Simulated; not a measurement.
Fl I, 114 electrons, occupied as [Rn] 5f14 6d8 7s2 7p4 (a chosen configuration; the ground configuration is not known). Method: scalar-relativistic Kohn-Sham, PBE, spin-polarised, spherical densities, finite nucleus; open shells are filled with parallel spins first (spin-orbit coupling, left out, can overturn this in heavy ions); Fermi nuclear charge, rms radius 6.1 fm (estimated from 0.836 A^(1/3) + 0.57 fm); computed with a radial shooting solver on a logarithmic mesh with Libxc functionals.

X-ray form factor f0, the Fourier transform of the density (f0(0) = 114):

| sin(theta)/lambda (1/angstrom) | f0 (electrons) |
|---|---|
| 0.05 | 112.261 |
| 0.1 | 107.937 |
| 0.15 | 102.600 |
| 0.2 | 97.186 |
| 0.25 | 91.999 |
| 0.3 | 87.096 |
| 0.4 | 78.167 |
| 0.5 | 70.422 |
| 0.6 | 63.795 |
| 0.8 | 53.307 |
| 1 | 45.560 |
| 1.25 | 38.507 |
| 1.5 | 33.324 |
| 2 | 25.563 |

Run time: the run behind this took 0.37 s (wall time) on one thread of Intel Xeon Platinum 8488C. The host was shared with other jobs, which can slow a run.
